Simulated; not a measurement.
Reactions of `[SiH3]O[Si]S`.

Computed with an electronic-structure code on PBE0-D4/def2-TZVP structures; ΔE is electronic, products minus reactants. CCSD(T)/CBS is the MP2 limit (def2-TZVPP, def2-QZVPP) plus CCSD(T) − MP2 in def2-TZVPP, frozen cores. This one scheme is used for every species. DFT in def2-TZVPP. B3LYP here is the variant with VWN-RPA as its local correlation; programs differ in this. For Ge, Se outer-core shells are correlated without core-valence functions, which leaves a few kJ/mol of doubt a bond. Scalar relativity is left out up to krypton. One conformer a species, not always the lowest.

```
                                                                  reaction  B3LYP-D4 (kJ/mol)  MP2/CBS(def2) (kJ/mol)  PBE-D4 (kJ/mol)
              `[SiH3]O[Si]S` + `[OH][GeH3]` → `[SiH3][O][GeH3]` + `O[Si]S`                  0                      -1                0
         `[SiH3]O[Si]S` + `C=C([SiH3])S` → `C=C(S)[SiH2][SiH3]` + `O[Si]S`                 97                     103               70
          `[SiH3]O[Si]S` + `C[NH][GeH3]` → `C[N]([SiH3])[GeH3]` + `O[Si]S`                 47                      43               39
                          `[SiH3]O[Si]S` + H₂Se → `[SiH3][SeH]` + `O[Si]S`                 45                      38               27
                                `[SiH3]O[Si]S` + H₂ → `[SiH]S` + `O[SiH3]`                121                     125              111
                               `[SiH3]O[Si]S` + H₂O → `O[Si]S` + `O[SiH3]`                 17                      19               13
`[SiH3]O[Si]S` + `[OH][Al]([OH])[F]` → `[OH][Al]([F])[O][SiH3]` + `O[Si]S`                 -6                      -5               -5
             `[SiH3]O[Si]S` + `C[SiH](O)O` → `C[SiH](O)O[SiH3]` + `O[Si]S`                 -5                      -3               -4
```

Give the CCSD(T)/CBS values in the same order. (An estimate is asked.)

The calculation gave: -1, 97, 44, 40, 116, 19, -7, -4 kJ/mol.

Largest T1 diagnostic: 0.016, for `[SiH]S`.

Wall times of runs on species here (2 to 13 atoms): PBE-D4/def2-TZVPP single point (18 runs), 0.1 to 18 s each on 2 to 4 threads, plus one NVIDIA H100 GPU for one of the runs; PBE0-D4/def2-TZVP vibrational analysis (16 runs), 0.15 s to 9.5 min each on 2 to 4 threads. They ran on various AMD EPYC, Arm Neoverse and Intel Xeon processors (where recorded). Some hosts and some GPUs were shared, and the program was a development build.
